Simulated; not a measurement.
`CC1(F)C=C1[SiH3]` + `OB(O)Br` → `COB(O)Br` + `FC1C=C1[SiH3]`  (substitution at a C–C bond)

Computed with an electronic-structure code on PBE0-D4/def2-TZVP structures; ΔE is electronic, products minus reactants. CBS: MP2 limit from def2 TZ/QZ plus the TZ coupled-cluster correction, frozen cores. Functionals use def2-TZVPP. B3LYP here is the variant with VWN-RPA as its local correlation; programs differ in this. For Br outer-core shells are correlated without core-valence functions, which leaves a few kJ/mol of doubt a bond. Scalar relativity is left out up to krypton. One conformer a species, not always the lowest.

(1) Is it downhill or uphill in electronic energy at CCSD(T)/CBS, and by how much? (Estimate.)

(2) What do these levels give: PBE-D4, r2SCAN-D4, B3LYP-D4, ωB97X-V, ωB97M-V, PBE, PBE0, SCS-MP2/def2-TZVPP, CCSD/def2-TZVPP, HF/def2-QZVPP, MP2/def2-QZVPP, HF/CBS(def2)? (An estimate is asked.)

Largest T1 diagnostic among the species: 0.012.

Answers

(1) The calculation gave: Uphill: ΔE = +70.3 kJ/mol.

(2) The calculation gave: PBE-D4 67.5, r2SCAN-D4 69.2, B3LYP-D4 63.8, ωB97X-V 66.0, ωB97M-V 68.5, PBE 66.5, PBE0 68.8, SCS-MP2/def2-TZVPP 68.8, CCSD/def2-TZVPP 68.7, HF/def2-QZVPP 60.2, MP2/def2-QZVPP 74.6, HF/CBS(def2) 60.1 kJ/mol.

In def2-TZVPP, CCSD(T) changes the Hartree–Fock value by +8.7 kJ/mol (the triples alone add +0.6 kJ/mol) and MP2 changes it by +13.5 kJ/mol.

Wall times of runs on species here (6 to 13 atoms): PBE-D4/def2-TZVPP single point (4 runs), 0.9 to 3.8 s each; r2SCAN-D4/def2-TZVPP single point (4 runs), 1.5 to 6 s each; MP2/def2-QZVPP single point (4 runs), 6 to 31 s each; CCSD(T)/def2-TZVPP single point (4 runs), 19 s to 7.9 min each. They ran on 2 to 4 threads of various Arm Neoverse and Intel Xeon processors (where recorded). Some hosts were shared with other jobs. The program was a development build.
